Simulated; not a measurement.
Geometry optimisation, RKS PBE0/STO-3G.

input.yaml

```yaml
crystal:
  periodic: [false, false, false]
  atoms:
    - { symbol: C, position_ang: [-0.5182, -2.0784, 0.1153] }
    - { symbol: C, position_ang: [-0.8778, -0.7471, -0.0638] }
    - { symbol: B, position_ang: [0.1743, 0.4044, -0.0414] }
    - { symbol: "N", position_ang: [1.7588, 0.1075, 0.1877] }
    - { symbol: C, position_ang: [-0.249, 1.9029, -0.2563] }
    - { symbol: F, position_ang: [-1.1286, 2.2889, 0.7641] }
    - { symbol: H, position_ang: [0.4807, -2.3592, 0.2777] }
    - { symbol: H, position_ang: [-1.3123, -2.7657, 0.0632] }
    - { symbol: H, position_ang: [-1.9066, -0.4509, -0.1879] }
    - { symbol: H, position_ang: [1.9882, -0.562, -0.5368] }
    - { symbol: H, position_ang: [1.7625, -0.4009, 1.1264] }
    - { symbol: H, position_ang: [0.6517, 2.589, -0.1952] }
    - { symbol: H, position_ang: [-0.8031, 2.0367, -1.2382] }
basis:
  gaussian: { orbitals: STO-3G }
hamiltonian:
  xc: pbe0
relax:
  f_tol: 0.015
  max_steps: 40
```

Command:

```bash
$ dft run input.yaml --threads 1 --pin off --max-ram 2048MiB --backend cpu --events-out ev --progress --plain --runs-dir out
```

Question: Where does it end, and by what steps?

Answer: The forces met the threshold. The force dipped under the threshold on the way, but the program's further checks kept it going. Limits of this set-up: minimal basis. After 35 steps the energy has fallen by 2.327 eV; H11 moved furthest, 1.29 Å.

| step | energy less start (eV) | largest force component (eV/Å) | accepted |
| --- | --- | --- | --- |
| 0 | 0.0000 | 5.252 | yes |
| 2 | -0.5723 | 1.276 | no |
| 4 | -0.6918 | 0.299 | yes |
| 6 | -0.9469 | 1.762 | yes |
| 8 | -1.4024 | 1.751 | yes |
| 10 | -1.9508 | 1.973 | yes |
| 12 | -2.2407 | 1.181 | yes |
| 14 | -2.3127 | 0.372 | yes |
| 16 | -2.3191 | 0.088 | yes |
| 18 | -2.3219 | 0.079 | yes |
| 20 | -2.3235 | 0.085 | yes |
| 22 | -2.3249 | 0.061 | yes |
| 24 | -2.3256 | 0.040 | yes |
| 26 | -2.3261 | 0.062 | yes |
| 28 | -2.3263 | 0.058 | yes |
| 30 | -2.3265 | 0.018 | yes |
| 32 | -2.3267 | 0.016 | yes |
| 34 | -2.3267 | 0.027 | yes |
| 35 | -2.3268 | 0.011 | yes |

```xyz
13
Properties=species:S:1:pos:R:3
C -0.692 -2.075 0.369
C -0.892 -0.765 0.182
B 0.214 0.306 -0.064
N 1.555 -0.041 -0.121
C -0.192 1.848 -0.259
F -1.581 2.080 -0.171
H 0.308 -2.524 0.365
H -1.512 -2.782 0.541
H -1.929 -0.403 0.206
H 2.323 0.636 -0.282
H 1.904 -1.010 -0.007
H 0.334 2.477 0.500
H 0.180 2.216 -1.245
```

Whether the end is a true minimum wasn't checked by a vibrational analysis.

Time of the run: 100 s on 1 thread of Arm Neoverse V2, with other jobs on the host, peak memory 0.14 GiB.
